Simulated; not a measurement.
`C[Si](O)(F)[TeH]` and `C[Si](O)(F)[AlH][OH]` differ in one atom or group.

PBE0-D4/def2-TZVP geometries, multiplicity 1. Each molecule was computed in one conformer, which needn't be the lowest.

Elements past krypton have def2 core potentials.

```
                                        property  `C[Si](O)(F)[TeH]`
size of the dipole moment (B3LYP/def2-TZVPP) / D                0.72
               LUMO energy (PBE/def2-TZVPP) / eV               -1.42
              LUMO energy (PBE0/def2-TZVPP) / eV               -0.61
             HOMO–LUMO gap (PBE/def2-TZVPP) / eV                4.15
             HOMO energy (B3LYP/def2-TZVPP) / eV               -6.40
           HOMO–LUMO gap (B3LYP/def2-TZVPP) / eV                5.55
```

What does the change do to each property? (An estimate is asked.)

The calculation gave: 
| property | `C[Si](O)(F)[AlH][OH]` | shift |
| --- | --- | --- |
| size of the dipole moment (B3LYP/def2-TZVPP) / D | 2.39 | 1.67 |
| LUMO energy (PBE/def2-TZVPP) / eV | -2.15 | -0.73 |
| LUMO energy (PBE0/def2-TZVPP) / eV | -1.39 | -0.78 |
| HOMO–LUMO gap (PBE/def2-TZVPP) / eV | 3.94 | -0.21 |
| HOMO energy (B3LYP/def2-TZVPP) / eV | -7.12 | -0.72 |
| HOMO–LUMO gap (B3LYP/def2-TZVPP) / eV | 5.53 | -0.02 |

With PBE0 the HOMO falls by 0.66 eV and the LUMO falls by 0.78 eV, so the gap narrows by about 0.12 eV. PBE moves the HOMO by -0.53 eV and ωB97M-V by -0.62 eV. Dipoles are sizes alone; their direction can turn.

B3LYP here is the variant with VWN-RPA as its local correlation; programs differ in this.

Spin–orbit coupling is left out; it splits and shifts lone-pair levels of the heavy atoms by tenths of an eV.

Positive LUMOs are unbound, so they and the gaps depend on the basis.

Wall-clock times of runs on species here (10 to 12 atoms): PBE0-D4/def2-TZVPP single point (2 runs), 2.2 to 2.5 s each on 2 to 4 threads, plus one NVIDIA H100 GPU for one of the runs; wB97M-V/def2-TZVPP single point (2 runs), 4.3 to 8 s each on 2 to 4 threads, plus one NVIDIA H100 GPU for one of the runs; PBE0-D4/def2-TZVP relaxation (2 runs), 35 to 39 s each on 2 to 4 threads, plus one NVIDIA H100 GPU for one of the runs. They ran on AMD EPYC 7R13 or AMD EPYC 9R14. The hosts and some GPUs were shared, and the program was a development build.
